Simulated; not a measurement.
Two isomers of CH6F2Si2: A = `C[Si](F)(F)[SiH3]`, B = `C[SiH](F)[SiH2]F`.

Isolated molecules relaxed with PBE0-D4/def2-TZVP; ΔE leaves out vibrations. CCSD(T)/CBS is the MP2 limit (def2-TZVPP, def2-QZVPP) plus CCSD(T) − MP2 in def2-TZVPP, frozen cores. DFT in def2-TZVPP. One conformer a species, not always the lowest.

Q: Which is lower in electronic energy at CCSD(T)/CBS, and by how much? (Estimate.)

A: Computed: A, by 38.4 kJ/mol.

Q: Give E(B) − E(A) in kJ/mol with MP2/def2-TZVPP, CCSD(T)/def2-SVP, LDA (SPW92), CCSD(T)/def2-TZVPP, B2PLYP, ωB97M-V, PBE0-D4. (An estimate is asked.)

A: The calculation gave: MP2/def2-TZVPP 38.5, CCSD(T)/def2-SVP 40.2, LDA (SPW92) 45.5, CCSD(T)/def2-TZVPP 40.2, B2PLYP 37.4, ωB97M-V 39.9, PBE0-D4 40.1. None reverses the order clearly.

Q: Does the order hold for the free energy at 298.15 K (harmonic terms from PBE0-D4)? (Estimate.)

A: The calculation gave: Yes: G(B) − G(A) = +38.9 kJ/mol, for one conformer each. Modes under 60 cm⁻¹, often nearly free rotors, make the harmonic entropy too high.

Largest T1 diagnostic: 0.012.

Leaving LDA and LC-ωPBE aside and taking each functional with its dispersion term where it has one, the values, not all of them listed here, spread over 4.9 kJ/mol, from B2PLYP to B97M-V. LDA lies +6.5 kJ/mol from PBE without D4. In def2-TZVPP, CCSD(T) changes the Hartree–Fock value by +6.1 kJ/mol (the triples alone add +0.9 kJ/mol) and MP2 changes it by +4.4 kJ/mol.

Wall-clock times of runs on species here (11 atoms): PBE0-D4/def2-TZVPP single point (2 runs), 2.8 to 2.9 s each; B97M-V/def2-TZVPP single point (2 runs), 9 s each; MP2/def2-QZVPP single point (2 runs), 20 s each; CCSD(T)/def2-TZVPP single point (2 runs), 2.7 to 2.8 min each. They ran on 4 threads of Arm Neoverse V1. The hosts were shared, so the times are rough. The program was a development build.
